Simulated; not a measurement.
```yaml
crystal:
  periodic: [false, false, false]
  atoms:
    - {symbol: Cu, position_ang: [1.248230, 0.490744, 0.929119]}
    - {symbol: Cu, position_ang: [-1.197255, 1.070209, 0.626768]}
    - {symbol: Cu, position_ang: [0.415572, 0.872193, -1.405631]}
    - {symbol: Cu, position_ang: [-0.432714, -1.328990, -0.173105]}
    - {symbol: Br, position_ang: [0.532737, 2.669445, 0.183873]}
    - {symbol: Br, position_ang: [0.375805, -1.186625, -2.425989]}
    - {symbol: Br, position_ang: [1.500342, -1.762771, 1.249807]}
    - {symbol: Br, position_ang: [-2.442717, -0.824214, 1.015157]}
basis:
  gaussian: {orbitals: def2-TZVP}
magnetization: {spin_polarized: true, initial_magnetization: 2}
hamiltonian: {xc: pbe0, dispersion: d4}
scf: {omitted_lower_state_checks: [starts]}
output: {orbitals: {seedname: orbitals}}
```

```sh
$ dft run in.yaml --threads 4 --pin off --events-out ev --progress --plain --max-ram 6963MiB
```

Does this run fit into the memory that it is given?

No. It has 372 basis functions, and the program plans for 9 GiB where 7 GiB are given.

Run time: the PBE0-D4/def2-TZVP single point behind this (8 atoms in its input) lasted 7 s of wall time on 4 threads of Arm Neoverse V1. The host was shared, and the program was a development build.
